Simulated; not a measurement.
# Isomers of C5H8O2

2 of its isomers, all singlets with charge 0: A = methyl cyclopropanecarboxylate `COC(=O)C1CC1`; B = delta-valerolactone `O=C1CCCCO1`.

Shapes, held fixed at every level: PBE0-D4/def2-TZVP. Flexible molecules stand in one conformer, not always the lowest. Programs: an electronic-structure code.

A:

```xyz
15

C    -0.7295   -0.7754    2.2440
O    -0.3795   -0.1210    1.0312
C     0.1397   -0.9172    0.0817
O     0.3022   -2.0998    0.2327
C     0.4818   -0.1793   -1.1501
C    -0.3662    0.9820   -1.6053
C     0.9955    1.2368   -1.0744
H    -1.1252   -0.0007    2.8974
H     0.1461   -1.2442    2.6953
H    -1.4830   -1.5435    2.0637
H     0.8990   -0.8254   -1.9101
H    -1.2085    1.2449   -0.9798
H    -0.5345    1.0681   -2.6709
H     1.0786    1.6729   -0.0881
H     1.7836    1.5019   -1.7672
```

B:

```xyz
15

O    -1.6506   -2.0285    1.1555
C    -1.0226   -1.1300    0.6735
C     0.4890   -1.1303    0.6442
C     1.1306   -0.1609   -0.3332
C     0.4089    1.1686   -0.2435
C    -1.0467    0.9578   -0.5759
O    -1.6814   -0.0511    0.2135
H     0.7994   -2.1632    0.4838
H     0.7882   -0.8785    1.6686
H     2.1960   -0.0563   -0.1160
H     1.0525   -0.5482   -1.3550
H     0.5065    1.5860    0.7646
H     0.8226    1.9021   -0.9407
H    -1.6368    1.8601   -0.4106
H    -1.1555    0.6725   -1.6288
```

Electronic energies in kJ/mol, without zero-point or thermal terms.

(1) From chemical knowledge, estimate the order of stability.

Answers

(1) B < A in rising energy, over a span of 83 kJ/mol, by CCSD(T)/CBS estimate. All levels agree on that. The B − A difference spans -82.9 to -71.3 kJ/mol over the levels. The CBS estimate extrapolates MP2 from def2-TZVPP and def2-QZVPP and adds CCSD(T) − MP2 in the triple-zeta set, cores frozen.

```csv
level,kind,B − A
HF/def2-SVP,Hartree–Fock,-71.3
BHLYP-D4/def2-TZVPP,global hybrid,-82.9
wB97M-V/def2-TZVPP,range-separated hybrid,-78.8
MP2/def2-SVP,perturbation theory,-71.8
CCSD(T)/def2-SVP,coupled cluster or CI,-75.8
CCSD(T)/def2-TZVPP,coupled cluster or CI,-80.4
CCSD(T)/CBS estimate,coupled cluster or CI,-82.6
```

Wall-clock times with 15 atoms in the input, where recorded: CCSD(T)/def2-SVP single point (2 runs), 1.7 to 3.1 s each; BHLYP-D4/def2-TZVPP single point (2 runs), 2 to 3 s each; wB97M-V/def2-TZVPP single point (2 runs), 3.8 to 5.5 s each; CCSD(T)/def2-TZVPP single point (2 runs), 9.5 to 12 s each; PBE0-D4/def2-TZVP vibrational analysis (2 runs), 2.1 to 4.7 min each. They ran on one NVIDIA H100 GPU, with 2 threads of AMD EPYC 7R13. Each time covers all that its run computed. The hosts and some GPUs were shared, and the program was a development build.
